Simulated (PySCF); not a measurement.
C3H5FO2, SMILES C[C@H](F)C(=O)O. Geometry: PBE-D3(BJ)/def2-SVP. One conformer was computed; it need not be the lowest.

Q: Give the equilibrium geometry at PBE-D3(BJ)/def2-SVP (PySCF confirms it by a frequency run) as a Z-matrix. (The exact figures need the calculation; the answer reports its results.)

A: Several could match; the one computed here: 
```
C
F 1 1.3845
H 1 1.1160 2 108.01
C 1 1.5215 3 109.95 2 -120.67
H 4 1.1062 1 109.65 3 -62.49
H 4 1.1064 5 109.38 1 -120.93
H 4 1.1080 5 108.73 6 -118.65
C 1 1.5304 3 105.72 2 119.39
O 8 1.2162 1 122.77 3 67.44
O 8 1.3477 9 124.13 1 179.19
H 10 0.9831 8 105.13 9 -0.13
```
